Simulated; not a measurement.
Species: Mg2+. Configuration: [He] 2s2 2p5.5 3s0.5 (fractional occupations, a model configuration).

All-electron calculation, scalar-relativistic Kohn-Sham, OLYP, spin-polarised, spherical densities, finite nucleus; open shells are filled with parallel spins first; Fermi nuclear charge, rms radius 3.057 fm. Program: a radial shooting solver on a logarithmic mesh with Libxc functionals.

Energy parts (hartree):
total: -198.63753
kinetic: 198.91792
electron-nucleus: -466.57974
Hartree: 84.77957
exchange-correlation: -15.75527

Orbitals (lengths in bohr, moments of r in powers of bohr; r(max) is where P^2 peaks):
orbital  occ.  eigenvalue (hartree)   r(max)   <1/r>     <r^4>
1s up       1             -47.47562  0.08509   11.63  0.001373
1s down     1             -47.45239  0.08508   11.63  0.001369
2s up       1              -4.00879   0.5417   2.146    0.5770
2s down     1              -3.95563   0.5429   2.136    0.5910
2p up       3              -2.78609   0.4714   2.016    0.6918
2p down   2.5              -2.72749   0.4738   2.003    0.7287
3s up     0.5              -0.76945    2.106  0.5582     71.04
3p up       0              -0.56675    2.397  0.4720     138.2

The highest occupied level is 3s up at -20.938 eV. Spin moment in Bohr magnetons: 1. The electron density at the nucleus is 1162 e/bohr^3 (large components only).

Run time: the calculation behind this took 0.09 s of wall time on one thread (processor not recorded).
